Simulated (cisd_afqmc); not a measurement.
Input (AFQMC/CISD/cc-pV(T+d)Z; cisd_afqmc is a phaseless AFQMC code with CISD trial states that reads the integrals written by the unnamed code): A basis named .json is the Basis Set Exchange file of that set.

Unnamed-code input:
```python
import cisd_afqmc

open("ham.yaml", "w").write("""\
crystal:
  periodic: [false, false, false]
  atoms:
    - {symbol: Si, position_ang: [0.48712647, -0.02664706, 0.87828235]}
    - {symbol: Cl, position_ang: [-0.38127353, -0.06134706, -1.00981765]}
    - {symbol: H, position_ang: [0.95312647, 1.34545294, 1.20928235]}
    - {symbol: H, position_ang: [-0.46637353, -0.50884706, 1.96078235]}
    - {symbol: H, position_ang: [-0.82487353, 0.57935294, 1.70088235]}
basis:
  gaussian:
    orbitals: cc-pV_T+d_Z.json
magnetization: {spin_polarized: false}
correlation: {method: ccsd, electrons: outside_noble_gas, hamiltonian_folder: ham}
""")
rep = cisd_afqmc.dft("ham.yaml")
e_ccsd = rep["correlation"]["coupled_cluster"]["energy"]["hartree"]
out = cisd_afqmc.run("ham", e_ccsd, trial="CISD", walkers=1000, populations=1, threads=12, dt=0.005, steps=40, early=24, settle=10, least=100,
    cut=5e-5, rank_cut=2e-4, target=0.0004, seconds=1000, seed=4, memory=62639, gpu=True)
```

Output:

```
orbitals 110, occupied [7], factors 578 of 705, rank of the doubles 253 of 721
E(HF) = -750.128368
E(CCSD) on the cut factors = -750.509904, shift to the whole factors -0.000011
Energy of the trial state on the determinant = -750.509872
  tau behind 7.2 of longer steps, mean of the populations' last blocks
   2.0  -750.52958
   4.0  -750.52735
   6.0  -750.52639
   8.0  -750.52834
  10.0  -750.52837
  12.0  -750.52651
  14.0  -750.53009
  16.0  -750.52905
  18.0  -750.52841
  20.0  -750.52828
  22.0  -750.52841
blocks 100 (0 outliers left out), error by blocks joined: 1: 0.00016, 2: 0.00021, 4: 0.00027, 8: 0.00035
E(AFQMC/CISD) = -750.52812 +/- 0.00035
```

The two halves of the walk average -750.52739 and -750.52885 Eh, farther apart than the printed bar allows, so the bar may be too narrow.
